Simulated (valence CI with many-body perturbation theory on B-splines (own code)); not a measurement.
Values are calculated unless marked as measured or tabulated.
# Basis-set convergence for Og XLVIII

Method: valence CI with perturbative core correlation (CI+MBPT): three valence electrons over a frozen Dirac-Fock core [Xe] 4f14, a basis of 7 s, 7 p, 8 d, 6 f, 4 g, 1 h functions for each j, with the one-electron correlation potential Σ1 (screened to all orders), the two-electron term Σ2, the three-electron term Σ3, Breit, model QED; selected single and double excitations, second order for the rest, scaled by the run's own slope (own B-spline code, finite nucleus).

No measured spectrum was set against this ion. As an estimate, large intervals hold to a few tenths of a per cent, small ones and those within an open d or f shell to about a per cent. The list stops below the first excitations out of the core. Only levels of the ground parity were solved; by the run's estimate the other parity begins above the list, which can be wrong where configurations are misplaced. The start configuration was taken from a lighter ion of the sequence.

The reference run has the lowest level (5d3/2^3) J=3/2 and an ionisation energy of 1932.62 eV. Its largest variational space holds 4706 state functions.

Levels are named by their leading jj configuration (3d3/2^4 stands for four electrons in 3d with j = 3/2), which in mixed levels can hold well under half, so a name can repeat and another be missing. Letters in brackets count levels of one name in rising energy.

Changed runs:
A. basis 6 s, 6 p, 5 d, 5 f, 1 g
B. basis 5 s, 5 p, 4 d, 4 f

Excitation energies of the reference run in cm⁻¹, and shifts in cm⁻¹:

```tsv
Level	Reference	A	B
(5d3/2^2 5d5/2) J=5/2 [a]	427301	-202	-663
(5d3/2^2 5d5/2) J=3/2	441800	-179	-265
(5d3/2^2 5d5/2) J=1/2	458160	-113	+132
(5d3/2^2 5d5/2) J=9/2	458184	-25	+369
(5d3/2^2 5d5/2) J=7/2	459353	-52	+226
(5d3/2^2 5d5/2) J=5/2 [b]	527430	+96	+1084
(5d3/2 5d5/2^2) J=7/2 [a]	879810	-228	-605
(5d3/2 5d5/2^2) J=9/2	896376	-161	-159
(5d3/2 5d5/2^2) J=3/2 [a]	906719	-135	-180
(5d3/2 5d5/2^2) J=1/2	915432	-102	+275
(5d3/2 5d5/2^2) J=5/2 [a]	915718	-167	-37
(5d3/2 5d5/2^2) J=11/2	923573	-39	+677
Ionisation energy (eV)	1932.62	-0.05	-0.15
```

Run times: 3 timed runs behind this took 35 to 45 s of wall time each, on one thread of Arm Neoverse V2. The hosts were shared with other jobs.
